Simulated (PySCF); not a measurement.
Finite-field polarisability of Tl⁺ (thallium, charge +1)

[Xe] 4f14 5d10 6s2, closed-shell 1S. All numbers are calculated (PySCF 2.14, a scalar-relativistic core potential, in aug-cc-pVQZ-PP with ECP60MDF (7s7p5d3f2g, 92 functions)). Frozen: 5s2 5p6 5d10. Energy changes in a uniform field (μhartree):

```json
{"axis": "x", "F (au)": "0.0029", "HF": "-101.149", "MP2": "-98.879", "CCSD": "-97.253", "CCSD(T)": "-97.253"}
{"axis": "x", "F (au)": "0.0058", "HF": "-404.685", "MP2": "-395.603", "CCSD": "-389.103", "CCSD(T)": "-389.103"}
```

(1) Derive α along x at CCSD(T) from the two fields.

(2) And the mean polarisability at each level?

## Answers

(1) With ΔE = −αF²/2 − γF⁴/24, α = −(16 ΔE(F) − ΔE(2F))/(6F²) = 23.13 bohr³.

(2) HF 24.05, MP2 23.51, CCSD 23.13, CCSD(T) 23.13 bohr³.
